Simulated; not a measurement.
Ionisation of the hassium ion Hs7+, [Rn] 5f14 6d1, to [Rn] 5f14 as the strength of local exchange is varied. Method: Dirac Kohn-Sham, Slater X-alpha exchange (alpha = 2/3 is LDA exchange), no correlation, spin-unpolarised, spherical densities, finite nucleus; open shells are shared between the two j in proportion to 2j + 1; Fermi nuclear charge, rms radius 5.97 fm (estimated from 0.836 A^(1/3) + 0.57 fm); computed with a radial shooting solver on a logarithmic mesh with Libxc functionals.

alpha,E(Hs7+) (hartree),exchange (hartree),IE (eV),-e of the level emptied (eV),<r> of it (bohr)
0.667,-42818.9473,-617.7203,88.945,80.595 (6d5/2),1.632
0.685,-42835.6207,-634.6395,89.344,80.977 (6d5/2),1.628
0.708,-42856.9351,-656.2775,89.856,81.467 (6d5/2),1.623
0.751,-42896.8125,-696.7884,90.817,82.388 (6d5/2),1.613
0.91,-43044.5902,-847.2331,94.425,85.846 (6d5/2),1.578
0.917,-43051.1079,-853.8799,94.586,86.001 (6d5/2),1.576
0.924,-43057.6265,-860.5287,94.747,86.155 (6d5/2),1.575

NIST Atomic Spectra Database: 91.7 +/- 0.5 eV (semi-empirical). The Delta-SCF value meets it near alpha = 0.79. Spin polarisation and multiplet splitting are left out, so open shells lie too high by an amount that depends on their filling. Sharing an open shell by 2j + 1 raises it above the true ground level by a part of the spin-orbit splitting, which enters the differences from NIST.

Beside tabulated values, note that spin-unpolarised runs miss the spin-polarisation part of the exchange energy of open shells.

Run times: 14 timed runs behind this took 0.23 to 0.27 s of wall time each (median 0.24 s), on one thread (processor not recorded).
